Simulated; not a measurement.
Question: Species: Ac48+. Configuration: [Kr] 4d5. Method: scalar-relativistic Kohn-Sham, PBE, spin-polarised, spherical densities, finite nucleus; open shells are filled with parallel spins first (spin-orbit coupling, left out, can overturn this in heavy ions); Fermi nuclear charge, rms radius 5.6697 fm; computed with a radial shooting solver on a logarithmic mesh with Libxc functionals. Some entries of the table are withheld. Estimate them.

orbital  occ.  eigenvalue (hartree)  r(max) (bohr)
1s up       1             -4018.853       0.008618
1s down     1             -4018.848       0.008618
2s up       1             -813.0693        0.05080
2s down     1             -812.8058        0.05079
2p up       3             -697.1338        0.04303
2p down     3             -696.9103        0.04302
3s up       1             -265.7822         0.1429
3s down     1             -265.6516         0.1429
3p up       3             -233.1157         0.1446
3p down     3             -232.9695         0.1446
3d up       5                   (1)         0.1178
3d down     5                   (2)         0.1179
4s up       1             -120.4551         0.3061
4s down     1             -119.8094         0.3060
4p up       3             -108.5676            (3)
4p down     3             -107.9345            (4)
4d up       5             -97.03338         0.3151
4d down     0             -96.39870         0.3150

Answer: 
(1) 3d up eigenvalue (hartree): -203.9798
(2) 3d down eigenvalue (hartree): -203.7577
(3) 4p up r(max) (bohr): 0.3203
(4) 4p down r(max) (bohr): 0.3203

Cost: the run behind this took 0.19 s of wall time on one thread (processor not recorded).
